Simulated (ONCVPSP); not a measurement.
**Pseudopotential generation for Hf: ONCV, PBE, scalar-relativistic.**

hafnium, optimised norm-conserving Vanderbilt (ONCV), made with ONCVPSP 4.0.1 (PBE, scalar-relativistic). Core [Xe] 4f14, reference 5d2 6s2. Waves: 6s: rc 2.60 bohr, ncon 4, nbas 8, qcut 2.6 1/bohr, local; p scattering state at 0.03 Ha: rc 2.05 bohr, ncon 4, nbas 8, qcut 3.8 1/bohr, 2 projectors, debl 2 Ha; 5d: rc 2.25 bohr, ncon 4, nbas 8, qcut 4.1 1/bohr, 2 projectors, debl 1.4 Ha. Local part: the s channel. Core correction: none.

All-electron outer shells of the reference configuration (PBE, scalar-relativistic, ld1.x):

| shell | level (eV) | outermost node (bohr) | outermost maximum (bohr) |
| --- | --- | --- | --- |
| 4f | -16.83 | – | 0.45 |
| 6s | -5.11 | 1.37 | 2.89 |
| 5d | -2.69 | 0.67 | 1.69 |

Task: Does the generator finish with these settings?

Result: No. ONCVPSP 4.0.1 stopped with "test_data: rc < rc(lloc) for l = 1. Not allowed.": the input breaks a rule of the program: no channel may have a smaller radius than the local channel.

Run time: the ONCVPSP run behind this lasted 0.01 s of wall time on one thread (processor not recorded).
